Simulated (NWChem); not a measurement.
Species: C$_{4}$H$_{2}$O$_{3}$; SMILES C#CC1OC(=O)O1

```xyz
9

C      0.6127     2.7888     0.0000
C      0.0523     1.7212     0.0000
C     -0.6751     0.4701     0.0000
O     -0.2657    -0.4714    -1.0229
C      0.0924    -1.3207     0.0000
O      0.5432    -2.4159     0.0000
O     -0.2657    -0.4714     1.0229
H      1.1282     3.7234     0.0000
H     -1.7603     0.5998     0.0000
```
Atoms are numbered in this order, from 1.

Structure relaxed at the B3LYP/6-31G* (spherical d) level.

**Question.** Give the principal values of the shielding tensors (ppm) of C1, C2, C3, O4, C5 from LDA (Slater exchange, VWN5)/pcSseg-1, GIAO (NWChem), with their diamagnetic and paramagnetic parts as GIAO splits them.

**Answer.** 
```tsv
atom	σ11	σ22	σ33	isotropic	diamagnetic	paramagnetic
C1	10.5	22.9	222.1	85.2	256.5	-171.4
C2	-0.9	1.8	293.5	98.1	257.4	-159.3
C3	61.6	104.3	106.7	90.9	246.7	-155.8
O4	-13.5	9.6	156.9	51.0	396.7	-345.7
C5	-86.5	48.2	114.8	25.5	253.4	-227.9
```
